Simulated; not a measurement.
A set of 12 reactions (group exchange), with CCSD(T)/CBS values in kJ/mol:

| reaction | ΔE |
| --- | --- |
| `[NH2][Ti]([OH])([Cl])[Cl]` + `NC(N)(F)F` → `[OH][Ti]([F])([Cl])[Cl]` + `NC(N)(N)F` | -65.7 |
| `[Cl][GeH]([Cl])[SeH]` + `[SiH3]S` → `S[SiH2][SeH]` + `[Cl][GeH2][Cl]` | -5.1 |
| `CBCBr` + `CSCN` → `CCSCN` + `BCBr` | 47.5 |
| `C=NC[SiH3]` + `BOCC` → `BOC(C)[SiH3]` + `C=NC` | 12.2 |
| `FC(S)[TeH]` + `CO[SiH3]` → `[SiH3]OC[TeH]` + `FCS` | -14.8 |
| `C#C[Si](F)([AlH2])S` + `CCN` → `C#CCCN` + `F[SiH]([AlH2])S` | 58.3 |
| `CBC=O` + `NC(F)S` → `NC(F)(S)C=O` + `BC` | 1.7 |
| `[SiH3][S][AlH][SH]` + `C=NCO` → `C=[N][AlH][SH]` + `OCS[SiH3]` | 63.2 |
| `[OH][GaH2]` + `C[NH][InH2]` → `[OH][GaH][NH][InH2]` + CH₄ | -155.0 |
| `FC([SiH3])[SeH]` + `[CH3][GaH][F]` → `[CH3][Ga]([F])[SeH]` + `FC[SiH3]` | -145.6 |
| `N[SiH2][Se][SiH3]` + `O=CO` → `N[SiH2]C(=O)O` + `[SiH3][SeH]` | 86.6 |
| `CB(F)O[SiH3]` + `C=CC` → `C=C(C)B(C)F` + `O[SiH3]` | 128.5 |

Computed with an electronic-structure code on PBE0-D4/def2-TZVP structures; ΔE is electronic, products minus reactants. CCSD(T)/CBS adds triple-zeta CCSD(T) − MP2 to the extrapolated MP2 energy (def2 sets, frozen cores). This one scheme is used for every species. DFT in def2-TZVPP. B3LYP here is the variant with VWN-RPA as its local correlation; programs differ in this. def2 core potentials past Kr. For Br, Ga, Ge, In, Se, Te, Ti outer-core shells are correlated without core-valence functions, which leaves a few kJ/mol of doubt a bond. Scalar relativity is left out up to krypton. One conformer a species, not always the lowest. Close contacts that the SMILES don't draw, and that count in the energies: Br···B 2.47 Å in `CBCBr`; Br···B 2.32 Å in `BCBr`; S···Al 2.53 Å in `F[SiH]([AlH2])S`.

Task: Give the mean, mean absolute and largest difference (level minus CCSD(T)/CBS, kJ/mol) for: r2SCAN-D4, PBE0-D4, B3LYP-D4, PBE, B3LYP, HF/def2-TZVPP, MP2/def2-TZVPP, SCS-MP2/def2-TZVPP, CCSD/def2-TZVPP, CCSD(T)/def2-TZVPP, HF/def2-QZVPP, HF/CBS(def2), MP2/CBS(def2), CCSD/CBS(def2). (An estimate is asked.)

Result: the program gave:
| level | mean | mean absolute | largest |
| --- | --- | --- | --- |
| r2SCAN-D4 | -0.4 | 3.6 | -9.9 |
| PBE0-D4 | 0.4 | 3.7 | 14.6 |
| B3LYP-D4 | 1.0 | 3.9 | 12.2 |
| PBE | 0.0 | 6.8 | 19.8 |
| B3LYP | 1.0 | 6.3 | 15.0 |
| HF/def2-TZVPP | 3.2 | 7.4 | 20.4 |
| MP2/def2-TZVPP | -0.5 | 2.6 | -6.9 |
| SCS-MP2/def2-TZVPP | 0.1 | 1.9 | -4.4 |
| CCSD/def2-TZVPP | 0.3 | 2.1 | 4.2 |
| CCSD(T)/def2-TZVPP | -0.1 | 1.5 | 3.6 |
| HF/def2-QZVPP | 3.2 | 7.4 | 21.2 |
| HF/CBS(def2) | 3.2 | 7.4 | 21.3 |
| MP2/CBS(def2) | -0.4 | 2.6 | -9.2 |
| CCSD/CBS(def2) | 0.4 | 1.3 | 3.1 |

The largest T1 diagnostic in the set is 0.024, for `[NH2][Ti]([OH])([Cl])[Cl]` (customary mark 0.02).

CCSD(T)/CBS is a level of theory with its own doubt, and the functionals carry their triple-zeta basis error, so these figures describe this set and don't rank the functionals.

Wall-clock times of runs on species here (5 to 14 atoms): PBE0-D4/def2-TZVPP single point (48 runs), 0.25 to 7 s each on 2 to 4 threads; B3LYP-D4/def2-TZVPP single point (48 runs), 0.4 to 14 s each on 2 to 4 threads; CCSD(T)/def2-QZVPP single point (5 runs), 4.3 s to 8 min each on 2 threads, plus one NVIDIA H100 GPU for 3 of the runs; MP2/def2-QZVPP single point (43 runs), 4.3 to 47 s each on 2 to 4 threads, plus one NVIDIA H100 GPU for one of the runs; CCSD(T)/def2-TZVPP single point (48 runs), 0.55 s to 9.2 min each on 2 to 4 threads, plus one NVIDIA H100 GPU for one of the runs; PBE0-D4/def2-TZVP vibrational analysis (39 runs), 1.7 s to 5.1 min each on 2 to 4 threads, plus one NVIDIA H100 GPU for one of the runs. They ran on various AMD EPYC, Arm Neoverse and Intel Xeon processors (where recorded). Some hosts and some GPUs were shared, and the program was a development build.
